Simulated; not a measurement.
Consider the redistribution: `O=C=[N][Hf]([OH])([OH])[F]` + `[NH2][Al]([Cl])[Cl]` → `[NH2][Hf]([OH])([OH])[F]` + `O=C=[N][Al]([Cl])[Cl]`.

Program: an electronic-structure code. Geometries: PBE0-D4/def2-TZVP. ΔE: electronic, gas phase. CBS: MP2 limit from def2 TZ/QZ plus the TZ coupled-cluster correction, frozen cores. DFT in def2-TZVPP. B3LYP here is the variant with VWN-RPA as its local correlation; programs differ in this. def2 core potentials past Kr. For Hf outer-core shells are correlated without core-valence functions, which leaves a few kJ/mol of doubt a bond. Each species was taken in one conformer, which may not be the lowest.

| level | ΔE (kJ/mol) | difference from CCSD(T)/CBS |
| --- | --- | --- |
| PBE-D4 | 37.1 | -0.3 |
| r2SCAN-D4 | 38.3 | 0.9 |
| PBE0-D4 | 37.4 | 0.0 |
| B3LYP-D4 | 37.1 | -0.3 |
| ωB97X-V | 38.1 | 0.7 |
| ωB97M-V | 37.8 | 0.4 |
| B2PLYP | 38.7 | 1.3 |
| PBE | 37.5 | 0.1 |
| r2SCAN | 38.5 | 1.1 |
| PBE0 | 37.7 | 0.3 |
| B3LYP | 37.6 | 0.2 |
| HF/def2-TZVPP | 40.9 | 3.5 |
| MP2/def2-TZVPP | 39.3 | 1.9 |
| SCS-MP2/def2-TZVPP | 39.3 | 1.9 |
| CCSD/def2-TZVPP | 38.6 | 1.2 |
| CCSD(T)/def2-TZVPP | 39.1 | 1.7 |
| HF/def2-QZVPP | 41.1 | 3.7 |
| MP2/def2-QZVPP | 38.4 | 1.0 |
| SCS-MP2/def2-QZVPP | 38.5 | 1.1 |
| HF/CBS(def2) | 41.1 | 3.7 |
| MP2/CBS(def2) | 37.6 | 0.2 |
| CCSD/CBS(def2) | 36.9 | -0.5 |
| CCSD(T)/CBS | 37.4 | 0 |

Largest T1 diagnostic among the species: 0.017.

CCSD(T)/CBS has its own doubt, a few kJ/mol and more with outer-core shells, so smaller differences from it don't rank the levels.

Wall times of runs on species here (6 to 9 atoms): PBE-D4/def2-TZVPP single point (4 runs), 1.4 to 6 s each; PBE0-D4/def2-TZVP vibrational analysis (2 runs), 55 to 69 s each. They ran on 2 to 4 threads of AMD EPYC 7R13 or Arm Neoverse V2 (where recorded). Some hosts were shared with other jobs. The program was a development build.
